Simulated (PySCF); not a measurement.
# Ionisation energy of At(70+) by level of theory

At(70+) [Ne] 3s2 3p3 (4S) → At(71+) [Ne] 3s2 3p2 (3P), as a difference of total energies. All numbers are calculated (PySCF 2.14, the spin-free X2C one-electron Hamiltonian (Gaussian nucleus), in an uncontracted even-tempered set (17 s from 23 bohr⁻², ratio 2.5; 12 p from 30 bohr⁻², ratio 2.5; 4 d from 110 bohr⁻², ratio 2.7; 4 f from 170 bohr⁻², ratio 2.7)). Correlated levels: outer shells: 1s2 frozen; virtual orbitals above 40 to 60 times the deepest correlated orbital energy dropped. The calculations carry no spin-orbit coupling.

```json
{"method": "UHF", "ionisation energy (eV)": "8714.9"}
{"method": "MP2 (outer shells)", "ionisation energy (eV)": "8715.7"}
{"method": "SCS-MP2 (outer shells)", "ionisation energy (eV)": "8715.4"}
{"method": "CCSD (outer shells)", "ionisation energy (eV)": "8715.7"}
{"method": "CCSD(T) (outer shells)", "ionisation energy (eV)": "8715.7"}
```

Spin-orbit coupling is strong in these open shells (close to jj coupling). The scalar numbers leave it out and a first-order estimate fails, so it can dominate the gap to the real levels.

The ground level that NIST lists for one species does not belong to the high-spin term computed here, so part of any gap is the choice of state.

Breit and QED terms and the two-electron picture change are absent.

For comparison: 8480 ± 60 eV (theoretical estimate listed by NIST; NIST Atomic Spectra Database, ionization energies).
